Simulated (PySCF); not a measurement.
Order these species by their calculated properties.

Each SMILES stands for a single optimised conformer of the isolated species, non-relativistic unless stated. Electronic properties by PySCF.

The conformers computed, where there is a choice (atom-mapped SMILES and torsion angles):
- `[SiH3:1][Si:2]([SiH3:3])([SiH3:4])[CH:5]1[CH2:6][CH2:7][CH2:8]1`: Si1–Si2–C5–C6 171°
- `[CH3:1]/[CH:2]=[CH:3]/[C:4]([C:5]#[N:6])=[CH:7]\[CH2:8][CH3:9]`: C2–C3–C4–C5 -1°, C4–C7–C8–C9 -120°
- `[CH2:1]=[C:2]=[C:3]([CH:4]=[O:5])[C@@H:6]([CH3:7])[CH:8]=[CH2:9]`: C2–C3–C4–O5 -179°, C2–C3–C6–C7 -77°, C3–C6–C8–C9 116°
- `[CH3:1][C:2](=[O:3])[C:4]#[C:5][CH2:6][CH2:7][SiH:8]([CH3:9])[CH3:10]`: C5–C6–C7–Si8 180°, C6–C7–Si8–C9 -64°
- `[CH2:1]=[CH:2][N:3]([SiH3:4])[C@H:5]([CH3:6])[C:7](=[CH2:8])[CH3:9]`: C1–C2–N3–Si4 7°, C2–N3–C5–C6 70°, N3–C5–C7–C8 118°

The conformers of `C1CCN([SiH]2CCC2)C1` aren't listed.

(1) Rank by HOMO energy, highest first (PBE0/pcSseg-1 at GFN2-xTB geometries).
A. `CC(=O)C#CCC[SiH](C)C`
B. `C=C=C(C=O)[C@@H](C)C=C`
C. `[SiH3][Si]([SiH3])([SiH3])C1CCC1`
D. `C=CN([SiH3])[C@H](C)C(=C)C`
E. `C1CCCN1[SiH]1CCC1`
F. `C/C=C/C(=C\CC)C#N`

(2) By how much do the two ends of that ranking differ?

(3) Rank by dipole moment, lowest first (PBE0/pcSseg-1 at GFN2-xTB geometries).
A. `C=CN([SiH3])[C@H](C)C(=C)C`
B. `CC(=O)C#CCC[SiH](C)C`
C. `C=C=C(C=O)[C@@H](C)C=C`
D. `C/C=C/C(C#N)=C\CC`

(4) Rank by smallest rotational constant, highest first (GFN2-xTB).
A. `C=CN([SiH3])[C@H](C)C(=C)C`
B. `CC(=O)C#CCC[SiH](C)C`
C. `C1CCC1[Si]([SiH3])([SiH3])[SiH3]`
D. `C=C=C(C=O)[C@@H](C)C=C`

(5) Give the two extremes of that set in cm⁻¹.

(6) Rank by HOMO–LUMO gap, lowest first (PBE0/pcSseg-1 at GFN2-xTB geometries).
A. `[SiH3][Si]([SiH3])([SiH3])C1CCC1`
B. `CC(=O)C#CCC[SiH](C)C`
C. `C=C=C(C=O)[C@@H](C)C=C`
D. `C(C(=C/CC)/C=C/C)#N`

(7) By how much do the two ends of that ranking differ?

## Answers

(1) D (-5.92 eV), E (-6.45 eV), F (-6.87 eV), B (-7.34 eV), A (-7.48 eV), C (-7.79 eV).

(2) By 1.87 eV, between `C=CN([SiH3])[C@H](C)C(=C)C` and `[SiH3][Si]([SiH3])([SiH3])C1CCC1`.

(3) A (1.28 D), C (3.37 D), B (3.71 D), D (4.46 D).

(4) D (1.012 GHz), A (0.912 GHz), C (0.663 GHz), B (0.309 GHz).

(5) `CC(=O)C#CCC[SiH](C)C`: 0.0103 cm⁻¹; `C=C=C(C=O)[C@@H](C)C=C`: 0.0337 cm⁻¹.

(6) D (5.46 eV), C (5.73 eV), B (6.17 eV), A (7.21 eV).

(7) By 1.75 eV, between `[SiH3][Si]([SiH3])([SiH3])C1CCC1` and `C/C=C/C(C#N)=C\CC`.

Timing: 6 timed runs behind this (PBE0/pcSseg-1 NMR shielding; inputs of 19 to 24 atoms) took 38 s to 4.4 min of wall time each (median 98 s), on one thread of various Arm Neoverse and Intel Xeon processors (where recorded). Some hosts were shared with other jobs.
